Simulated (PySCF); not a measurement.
Isomers of C5H9NS, one GFN2-xTB conformer each. Single-point energies are computed at PBE0/pcSseg-1 (PySCF, gas phase, no added dispersion term), electronic only.

Task: Rank them by PBE0/pcSseg-1 energy, lowest first (kJ/mol).
A. `[CH3:1]/[N:2]=[CH:3]/[CH:4]=[CH:5]\[S:6][CH3:7]` with N2–C3–C4–C5 1°, C4–C5–S6–C7 179°
B. `[NH2:1][C:2](=[S:3])[CH2:4][CH:5]1[CH2:6][CH2:7]1` with H–N1–C2–S3 -1° and -178°, N1–C2–C4–C5 -36°, C2–C4–C5–C6 160°
C. `[CH2:1]=[C:2](/[CH:3]=[N:4]\[CH3:5])[S:6][CH3:7]` with C1–C2–C3–N4 -57°, C1–C2–S6–C7 147°
D. `[H]/[N:1]=[CH:2]\[C@H:3]1[CH2:4][CH2:5][S:6][CH2:7]1` with N1–C2–C3–C4 122°, C2–C3–C4–C5 171°, C3–C4–C5–S6 -40°, C4–C5–S6–C7 15°, C5–S6–C7–C3 14°
E. `[CH2:1]=[N:2][CH2:3][C@@H:4]1[CH2:5][C@@H:6]1[SH:7]` with C1–N2–C3–C4 121°, N2–C3–C4–C5 140°, C5–C6–S7–H -114°

Result: D (0.0), B (2.7), A (92.3), C (106.4), E (114.8).

As drawn, the lowest has an N–H bond, which the highest lacks; the highest has a three-membered ring and an S–H bond, which the lowest lacks. Neighbours about 10 kJ/mol apart or less ([H]/N=C\[C@H]1CCSC1 and NC(=S)CC1CC1; C=C(/C=N\C)SC and C=NC[C@@H]1C[C@@H]1S) can change places with a better method, another conformer or zero-point energy. GFN2-xTB itself gives, in the same order: 0.0, 7.4, 65.2, 96.2, 88.3. Both levels put the same isomer lowest; measured from each level's own lowest isomer, the values differ by up to 27.1 kJ/mol (C/N=C/C=C\SC: 65.2 against 92.3).

Task: Which frontier levels, dipoles and rotational constants go with these structures?

Result: 
```csv
SMILES,"HOMO (eV, PBE0/pcSseg-1)",LUMO (eV),dipole (D),"A, B, C (MHz)"
[H]/N=C\[C@H]1CCSC1,-6.42,-0.25,1.51,"5209, 1330, 1134"
NC(=S)CC1CC1,-5.93,-0.69,4.75,"5936, 1102, 969.3"
C/N=C/C=C\SC,-6.09,-1.00,0.69,"4032, 1538, 1129"
C=C(/C=N\C)SC,-6.44,-0.99,1.25,"3405, 1528, 1213"
C=NC[C@@H]1C[C@@H]1S,-6.48,-0.47,3.33,"3392, 1553, 1172"
```

Task: As an exercise, what shares would exp(−E/RT) give at 2000 K from these electronic energies alone (no entropy, no degeneracies)?

Result: RT = 16.629 kJ/mol: [H]/N=C\[C@H]1CCSC1 53.8 %, NC(=S)CC1CC1 45.8 %, C/N=C/C=C\SC 0.2 %, C=C(/C=N\C)SC 0.1 %, C=NC[C@@H]1C[C@@H]1S 0.1 %.

Timing: 5 timed runs behind this (PBE0/pcSseg-1 NMR shielding; inputs of 16 atoms) took 20 to 70 s of wall time each (median 36 s), on one thread of various AMD EPYC and Arm Neoverse processors (where recorded). Some hosts were shared with other jobs, which can slow a run.
